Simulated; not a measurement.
Start from `B[AsH]CO` and change one atom or group to get `OC[AsH]O`.

PBE0-D4/def2-TZVP geometries, multiplicity 1. Each molecule was computed in one conformer, which needn't be the lowest.

Scalar relativity is left out up to krypton.

```tsv
property	`B[AsH]CO`
ideal-gas entropy at 298 K and 1 bar (rigid rotor, harmonic PBE0-D4/def2-TZVP) / J/(mol·K)	335
size of the dipole moment (B3LYP/def2-TZVPP) / D	2.10
HOMO–LUMO gap (ωB97M-V/def2-TZVPP) / eV	9.34
zero-point energy (PBE0-D4/def2-TZVP) / kJ/mol	185.6
HOMO energy (PBE/def2-TZVPP) / eV	-6.02
size of the dipole moment (ωB97M-V/def2-TZVPP) / D	2.03
```

Q: What does the change do to each property? (Estimate.)

A: Computed: 
```csv
property,`OC[AsH]O`,shift
"ideal-gas entropy at 298 K and 1 bar (rigid rotor, harmonic PBE0-D4/def2-TZVP) / J/(mol·K)",321,-14
size of the dipole moment (B3LYP/def2-TZVPP) / D,2.22,0.12
HOMO–LUMO gap (ωB97M-V/def2-TZVPP) / eV,10.50,1.16
zero-point energy (PBE0-D4/def2-TZVP) / kJ/mol,170.3,-15.3
HOMO energy (PBE/def2-TZVPP) / eV,-5.74,0.28
size of the dipole moment (ωB97M-V/def2-TZVPP) / D,2.26,0.23
```

The zero-point energy changes by -15.3 kJ/mol with -3 modes. Dipoles are sizes alone; their direction can turn.

Positive LUMOs are unbound, so they and the gaps depend on the basis.

B3LYP here is the variant with VWN-RPA as its local correlation; programs differ in this.

Wall-clock times of runs on species here (9 to 10 atoms): PBE0-D4/def2-TZVPP single point (2 runs), 1.4 to 2.5 s each; B97M-V/def2-TZVPP single point (2 runs), 3.3 to 8.5 s each; PBE0-D4/def2-TZVP relaxation (2 runs), 17 to 27 s each; PBE0-D4/def2-TZVP vibrational analysis (2 runs), 54 s to 1.9 min each. They ran on 4 threads of Intel Xeon 6975P-C (where recorded). Some hosts were shared, and the program was a development build.
